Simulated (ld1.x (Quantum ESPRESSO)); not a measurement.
## Pseudopotential generation for Nb (Z = 41): PAW, PBE, scalar-relativistic.

ld1.x (Quantum ESPRESSO) 7.5 was run on this input:

```
&input
   title='Nb', zed=41., rel=1, dft='PBE', iswitch=3,
   config='[Kr] 4d4 4f-2 5s1 5p0',
   nld=4, rlderiv=3.60, eminld=-2.0, emaxld=5.0, deld=0.02
 /
 &inputp
   pseudotype=3, lpaw=.true., tm=.true., lloc=-2, rcloc=2.45,
   nlcc=.false.,
   which_augfun='PSQ', rmatch_augfun_nc=.true.,
   file_pseudopw='Nb.UPF', file_wfcaegen='ae.wfc', file_wfcncgen='nc.wfc', file_beta='beta', file_chi='chi', file_wfcusgen='us.wfc'
 /
8
5S  1  0   1.00   0.00  2.95  3.30  0.0
5S  1  0   0.00   0.40  2.95  3.30  0.0
5P  2  1   0.00   0.00  1.35  1.70  0.0
5P  2  1   0.00   2.25  1.35  1.70  0.0
4D  3  2   4.00   0.00  1.50  2.05  0.0
4D  3  2   0.00   0.20  1.50  2.05  0.0
4F  4  3  -2.00   0.05  2.55  2.70  0.0
4F  4  3  -2.00   1.45  2.55  2.70  0.0
 &test
   configts(1)='4d4 5s1 5p0'
 /
```

Command:

```bash
ld1.x < Nb.in > Nb.out
```

The program printed (shortened: banner, matrices, multipoles, cross overlaps and the repeated all-electron block are left out):

```
[... start of the log left out ...]
     ------------------------ End of All-electron run ------------------------

     --------------------- Generating PAW atomic setup --------------------

      Generating local potential from pseudized AE potential:
      Matching radius rcloc =   2.4500
      Enforcing V''(0)=0 (lloc=-2)

      Local pseudo, rcloc= 2.426 Estimated cut-off energy=     5.56 Ry

      Computing core charge for PAW:

       r > 1.65 : true rho core
       r < 1.65 : rho core = a sin(br)/r    a=   4.62  b=   1.59

      Integrated core pseudo-charge :   6.57
      Wfc-us  5S rcutus= 3.275  Estimated cut-off energy=     4.23 Ry
      Wfc-us  5S rcutus= 3.275  Estimated cut-off energy=     5.65 Ry
      Wfc-us  5P rcutus= 1.710  Estimated cut-off energy=    44.94 Ry
      Wfc-us  5P rcutus= 1.710  Estimated cut-off energy=    52.76 Ry
      Wfc-us  4D rcutus= 2.037  Estimated cut-off energy=    27.41 Ry
      Wfc-us  4D rcutus= 2.037  Estimated cut-off energy=    28.92 Ry
      Wfc-us  4F rcutus= 2.682  Estimated cut-off energy=    19.46 Ry
      Wfc-us  4F rcutus= 2.682  Estimated cut-off energy=    21.05 Ry

     Required augmentation: PSQ   radius:    3.300000

     Q pseudized with Bessel functions
     Expected ecutrho=     238.3365 due to l1=  1   l2=  3

 %%%%%%%%%%%%%%%%%%%%%%%%%%%%%%%%%%%%%%%%%%%%%%%%%%%%%%%%%%%%%%%%%%%%%%%%%%%%%%
     Error in routine new_paw_hamiltonian (1):
     negative rho
 %%%%%%%%%%%%%%%%%%%%%%%%%%%%%%%%%%%%%%%%%%%%%%%%%%%%%%%%%%%%%%%%%%%%%%%%%%%%%%

     stopping ...
```

The run stopped because the spherical valence density built from the smooth waves and the augmentation charge turned negative at some radius.

The run took about 0.19 s on one core of a shared server CPU.
